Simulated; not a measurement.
Values are calculated unless marked as measured or tabulated.
Neutral lawrencium inside a hard spherical wall (all orbitals vanish at R), configuration held at [Rn] 5f14 7s2 7p1 and not refilled when levels cross. Level of theory: scalar-relativistic Kohn-Sham, r2SCAN, spin-polarised, spherical densities, finite nucleus; open shells are filled with parallel spins first (spin-orbit coupling, left out, can overturn this in heavy ions); meta-GGA in the generalised Kohn-Sham scheme; Fermi nuclear charge, rms radius 5.95 fm (estimated from 0.836 A^(1/3) + 0.57 fm) (a radial shooting solver on a logarithmic mesh with Libxc functionals). Eigenvalues in eV for spin up, with the zero of energy where the potential of the charges vanishes at infinity; a dash marks a level that is unbound or too diffuse for the functional's potential to be trusted. A positive occupied level is held by the wall or, in an anion where self-interaction has pushed it up, behind a barrier. The pressure on the wall is -dE/dV.

R (bohr),E (hartree),kinetic (hartree),e(6p),e(5f),e(7s),"e(6d, empty)",e(7p),"e(6f, empty)",pressure (GPa)
free,-37496.5733,46615.161,-33.345,-14.734,-6.764,-2.880,-2.209,-,0
20,-37496.5733,46615.162,-33.344,-14.734,-6.764,-2.880,-2.209,1.340,< 0.0001
15,-37496.5732,46615.162,-33.332,-14.722,-6.754,-2.870,-2.200,2.224,0.000795
12,-37496.5723,46615.169,-33.261,-14.650,-6.704,-2.810,-2.138,3.336,0.0130
8,-37496.5483,46615.308,-32.473,-13.855,-6.190,-2.160,-1.213,6.794,0.767
7,-37496.5139,46615.488,-31.778,-13.148,-5.687,-1.564,-0.235,8.840,2.54
2.5,-37486.4103,46654.364,0.504,21.172,70.317,43.742,110.24,97.895,6940
2,-37468.8248,46717.413,38.768,53.973,171.53,98.193,235.41,178.11,35900
1.5,-37399.5388,46950.890,172.62,141.45,480.77,273.02,593.94,393.74,286000

Run times: 9 timed runs behind this took 0.29 to 0.36 s of wall time each (median 0.34 s), on one thread (processor not recorded).
